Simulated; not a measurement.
Consider the substitution at a C–C bond: `N=C(CN)CF` + `OB[SiH3]` → `FCOB[SiH3]` + `N=CCN`.

Calculated with an electronic-structure code (gas phase, PBE0-D4/def2-TZVP geometries, no zero-point term in ΔE). CBS: MP2 limit from def2 TZ/QZ plus the TZ coupled-cluster correction, frozen cores. DFT in def2-TZVPP. B3LYP here is the variant with VWN-RPA as its local correlation; programs differ in this. One conformer a species, not always the lowest.

`N=C(CN)CF`:

Cartesian coordinates in Å:
```
N 0.235 -1.304 1.123
C 0.091 -0.641 0.059
C -0.216 0.839 -0.002
N -0.186 1.435 1.318
C 0.169 -1.376 -1.249
F 0.712 -0.583 -2.246
H 0.074 -0.673 1.916
H 0.464 1.304 -0.725
H -1.219 0.952 -0.429
H -0.809 2.227 1.380
H 0.743 1.756 1.556
H 0.780 -2.271 -1.132
H -0.838 -1.665 -1.571
```

`OB[SiH3]`:

Cartesian coordinates in Å:
```
O -0.434 0.030 1.781
B -0.635 -0.311 0.490
Si 0.699 0.280 -0.916
H -1.116 -0.294 2.377
H -1.607 -0.964 0.199
H 0.005 1.098 -1.952
H 1.258 -0.916 -1.610
H 1.831 1.077 -0.368
```

`FCOB[SiH3]`:

Cartesian coordinates in Å:
```
F 1.656 -1.022 -0.819
C 1.135 -1.242 0.424
O -0.236 -1.455 0.324
B -1.093 -0.455 0.004
Si -0.608 1.489 -0.343
H 1.357 -0.365 1.039
H 1.585 -2.149 0.829
H -2.238 -0.803 -0.086
H -0.740 1.743 -1.805
H -1.583 2.368 0.360
H 0.765 1.892 0.074
```

`N=CCN`:

Z-matrix (Å, degrees):
```
C
C 1 1.501
N 1 1.442 2 116.8
H 1 1.098 2 107.8 3 123.8
H 1 1.098 2 107.8 3 -123.8
N 2 1.263 1 121.6 3 0.2
H 2 1.100 1 115.1 3 -179.8
H 3 1.014 1 109.0 2 -56.8
H 3 1.014 1 109.0 2 56.8
H 6 1.018 2 111.2 1 180.0
```

```tsv
level	ΔE (kJ/mol)	difference from CCSD(T)/CBS
PBE-D4	38.4	-2.3
r2SCAN-D4	36.5	-4.2
PBE0-D4	39.6	-1.1
B3LYP-D4	35.6	-5.1
ωB97X-V	36.6	-4.1
ωB97M-V	38.7	-2.0
B2PLYP	37.7	-3.0
PBE	38.6	-2.1
r2SCAN	36.4	-4.3
PBE0	39.7	-1.0
B3LYP	36.0	-4.7
HF/def2-TZVPP	28.5	-12.2
MP2/def2-TZVPP	42.8	2.1
SCS-MP2/def2-TZVPP	38.5	-2.2
CCSD/def2-TZVPP	37.7	-3.0
CCSD(T)/def2-TZVPP	38.2	-2.5
HF/def2-QZVPP	28.2	-12.5
MP2/def2-QZVPP	44.1	3.4
SCS-MP2/def2-QZVPP	40.0	-0.7
HF/CBS(def2)	28.1	-12.6
MP2/CBS(def2)	45.3	4.6
CCSD/CBS(def2)	40.2	-0.5
CCSD(T)/CBS	40.7	0
```

Largest T1 diagnostic among the species: 0.014.

In def2-TZVPP, CCSD(T) changes the Hartree–Fock value by +9.7 kJ/mol (the triples alone add +0.5 kJ/mol) and MP2 changes it by +14.3 kJ/mol.

CCSD(T)/CBS has its own doubt, a few kJ/mol and more with outer-core shells, so smaller differences from it don't rank the levels.

Wall times of runs on species here (8 to 13 atoms): PBE-D4/def2-TZVPP single point (4 runs), 1.8 to 2.5 s each; B3LYP-D4/def2-TZVPP single point (4 runs), 2.6 to 3.8 s each; wB97X-V/def2-TZVPP single point (4 runs), 5.5 to 8.5 s each; wB97M-V/def2-TZVPP single point (4 runs), 8 to 11 s each; PBE0-D4/def2-TZVP relaxation (4 runs), 19 to 61 s each; PBE0-D4/def2-TZVP vibrational analysis (3 runs), 57 s to 2.7 min each. They ran on 2 to 4 threads of various AMD EPYC, Arm Neoverse and Intel Xeon processors. The hosts were shared, so the times are rough. The program was a development build.
